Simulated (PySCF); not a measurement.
Molecule: SMILES C[SiH2][Si@H](C)F, C$_{2}$H$_{9}$FSi$_{2}$.

Bonds (- single, = double, # triple, : aromatic): C1-Si2, Si2-Si3, Si3-C4, Si3-F5. C1 carries H6, H7, H8; Si2 carries H9, H10; Si3 carries H11; C4 carries H12, H13, H14. Stereochemistry as in C[SiH2][Si@H](C)F. H10 is pro-R; H9 is pro-S.

Frames of a GFN2-xTB Langevin trajectory at 600 K; GIAO PBE0/pcSseg-1 shieldings in PySCF 2.14.0 with density-fitted response routines, gas phase, non-relativistic; equivalent atoms averaged within each frame.

Scale: $^{13}$C (σ = 186.93 ppm) and $^{29}$Si (σ = 349.16 ppm) and $^{1}$H (σ = 31.72 ppm) vs TMS; $^{19}$F (σ = 170.95 ppm) vs CFCl3 (reference shieldings calculated alike). The references are static minima.

How do the shifts (ppm) fluctuate along the trajectory?

Answers


| time (fs) | C4 | C1 | Si3 | Si2 | F5 | H11 | H9 | H10 | H6/H7/H8 | H12/H13/H14 |
| --- | --- | --- | --- | --- | --- | --- | --- | --- | --- | --- |
| 250 | 8.5 | -3.5 | 56.8 | -72.2 | -206.3 | 7.70 | 4.34 | 3.56 | 1.14 | 0.84 |
| 425 | -2.4 | -13.4 | 55.4 | -76.2 | -192.5 | 6.53 | 4.39 | 3.47 | -0.03 | -0.32 |
| 625 | 5.9 | -6.8 | 34.9 | -54.3 | -201.8 | 6.61 | 3.57 | 4.15 | 0.38 | 1.22 |
| 800 | -2.8 | -9.9 | 38.8 | -83.0 | -223.0 | 5.07 | 4.08 | 3.82 | 0.66 | 0.55 |
| 1000 | -0.1 | -5.6 | 23.0 | -63.2 | -207.2 | 5.86 | 4.80 | 6.01 | 0.21 | 0.87 |
| mean of frames | 1.8 | -7.8 | 41.8 | -69.8 | -206.2 | 6.35 | 4.24 | 4.20 | 0.47 | 0.63 |
| standard deviation | 5.1 | 3.9 | 14.3 | 11.2 | 11.1 | 0.98 | 0.45 | 1.04 | 0.45 | 0.58 |

5 frames give an uncertainty of the mean of about the standard deviation over 2.2 at best, since frames this close in time may not be independent; classical motion lacks zero-point vibration, and the reference would need the same averaging.

Run times: 4 timed runs behind this (PBE0/pcSseg-1 NMR shielding; inputs of 14 atoms) needed 5.5 to 5.7 s of wall time each, on one thread of AMD EPYC 9R45. The hosts were shared, so the times are rough.
